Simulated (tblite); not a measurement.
Species: C6H9OS (doublet state).
SMILES with atom numbers: `[O:1]=[S@@:2]1[CH:3][CH2:4][C@H:5]2[CH2:6][C@@H:7]1[CH2:8]2` (hydrogens: H9 on C3; H10, H11 on C4; H12 on C5; H13, H14 on C6; H15 on C7; H16, H17 on C8)

A start from a force field or distance geometry was refined with GFN2-xTB geometry optimisation, gas phase (tblite). Values at the start:

```csv
coordinate,start
O1=S2,1.509 Å
S2–C3,1.814 Å
S2–C7,1.780 Å
C3–C4,1.529 Å
C3–H9,1.121 Å
C4–C5,1.490 Å
C4–H11,1.132 Å
C5–C6,1.516 Å
C5–C8,1.510 Å
C5–H12,1.124 Å
C6–C7,1.529 Å
C6–H13,1.098 Å
C6–H14,1.122 Å
C7–C8,1.499 Å
C7–H15,1.100 Å
C8–H17,1.121 Å
O1–S2–C3,112.6°
O1–S2–C7,114.9°
S2–C3–C4,104.0°
S2–C7–C8,108.1°
C3–S2–C7,104.8°
C3–C4–C5,114.4°
C4–C5–C6,114.6°
C4–C5–C8,114.3°
O1–S2–C3–C4,-165°
O1–S2–C7–C6,-167°
S2–C3–C4–C5,42°
C3–C4–C5–C6,-75°
```

How do these coordinates change at the GFN2-xTB level?

```tsv
coordinate	GFN2-xTB (Å or °)	change
S2–C7	1.867	+0.087
S2–C3	1.745	-0.069
C3–C4	1.479	-0.050
C3–H9	1.076	-0.045
O1=S2	1.465	-0.044
C4–C5	1.527	+0.037
C5–H12	1.090	-0.034
C6–H14	1.089	-0.033
C8–H17	1.089	-0.032
C4–H11	1.100	-0.032
C5–C8	1.540	+0.030
C7–C8	1.525	+0.026
C5–C6	1.539	+0.023
C7–H15	1.087	-0.013
C6–H13	1.089	-0.009
C6–C7	1.525	-0.004
S2–C3–C4	121.7	+17.7
C3–S2–C7	95.3	-9.5
O1–S2–C7	110.5	-4.4
O1–S2–C3	108.3	-4.3
C4–C5–C8	110.4	-3.9
C4–C5–C6	110.8	-3.8
C3–C4–C5	110.7	-3.7
S2–C7–C8	111.1	+3.0
O1–S2–C3–C4	-146	+19
O1–S2–C7–C6	176	-17
C3–C4–C5–C6	-61	+14
S2–C3–C4–C5	32	-10
```

The energy falls by 34.1 kcal/mol over 56 L-BFGS steps, the largest force on an atom goes from 4.09 to 0.009 eV/Å, and the atoms move by 0.388 Å rms after alignment. The bond that changes most is S2–C7 (ends: sulfur bonded to 2 C and O; carbon bonded to 2 C, S and H), which lengthens by 0.087 Å. Bonds longer at the end by more than 0.005 Å: 5 of 18; shorter: 10. Among the dihedrals that turn most is O1–S2–C3–H9, from -52° to 52°. Rotational constants go from 3201, 1779, 1439 to 3198, 1724, 1438 MHz.

Its GFN2-xTB frequencies are all real (lowest 111 cm⁻¹).

The numbers are calculated, not measured.

Wall-clock times with 17 atoms in the input: GFN2-xTB geometry optimisation, 0.33 s; GFN2-xTB harmonic vibrations run, 0.49 s. They ran on one thread of Arm Neoverse V2. The times give a sense of scale, and aren't a controlled comparison. The hosts were shared with other jobs.
